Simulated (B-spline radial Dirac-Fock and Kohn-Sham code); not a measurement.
Ionisation of each subshell: At²¹⁺

System: the At²¹⁺ ion in the configuration 1s2 2s2 2p6 3s2 3p6 3d10 4s2 4p6 4d10 4f14 5s2 5p2; nuclear rms radius 5.5391 fm (A = 210).

The computed values come from an atomic code on a B-spline grid: Dirac-Fock energy differences between relaxed states, corrected for Breit and QED terms. Correlation and solid-state effects are left out. Energies are counted from the vacuum level.

All terms are in eV, carry their sign (relaxation lowers the binding energy) and add up to the binding energy; ⟨r⟩ is the mean radius of the orbital in the initial state.

```
  subshell  −ε (Koopmans)  relaxation    Breit  self-energy  vacuum polarisation  binding energy  ⟨r⟩ (bohr)
    K (1s)        96898.2      -85.90  -365.08      -249.54                55.87         96253.6       0.015
   L1 (2s)        18136.0      -47.36   -43.59       -38.76                 8.26         18014.5       0.064
L2 (2p1/2)        17430.9      -52.51   -72.00        -2.03                 0.69         17305.1       0.052
L3 (2p3/2)        14826.1      -47.91   -40.74        -3.36                -0.27         14733.8       0.061
   M1 (3s)         4871.7      -22.70    -8.49        -9.08                 1.90          4833.4       0.165
M2 (3p1/2)         4554.2      -24.02   -14.33        -0.69                 0.17          4515.3       0.156
M3 (3p3/2)         3959.0      -21.57    -7.59        -0.87                -0.08          3928.9       0.172
M4 (3d3/2)         3449.2      -24.74    -6.43         0.61                -0.09          3418.5       0.150
M5 (3d5/2)         3325.0      -23.89    -4.25         0.28                -0.08          3297.0       0.155
   N1 (4s)         1554.2       -5.93    -2.03        -2.35                 0.49          1544.4       0.361
N2 (4p1/2)         1413.1       -6.05    -3.39        -0.14                 0.04          1403.6       0.362
N3 (4p3/2)         1261.2       -4.91    -1.64        -0.19                -0.03          1254.4       0.394
N4 (4d3/2)         1033.2       -5.07    -1.17         0.17                -0.03          1027.1       0.394
N5 (4d5/2)         1004.4       -4.73    -0.67         0.09                -0.03           999.0       0.405
N6 (4f5/2)          706.7       -5.17    -0.14         0.14                -0.02           701.5       0.400
N7 (4f7/2)          699.8       -4.98     0.08         0.11                -0.02           695.0       0.405
   O1 (5s)          641.4       -0.57    -0.57        -0.64                 0.13           639.7       0.734
 O2,3 (5p)          562.7       -0.44    -0.60        -0.04                 0.00           561.6       0.811
```

For the deepest level, K (1s), the Breit terms make up -0.379 % of the binding energy, QED -0.201 % and orbital relaxation -0.089 %.

Going to the tabulated ground configuration of the next ion removes an electron from O2,3 (5p), computed at 561.6 eV. NIST lists 600 ± 30 eV as the ionisation energy of this species (theoretical), +38.39 eV from the computed value. Where a p, d or f shell is open in either ion the computed value averages over both j values and all terms, while the table refers to the lowest levels; that difference holds spin-orbit splitting (largest in heavy or highly charged ions), term energies where several electrons share open shells, and correlation, and it can reach 10 % or more.
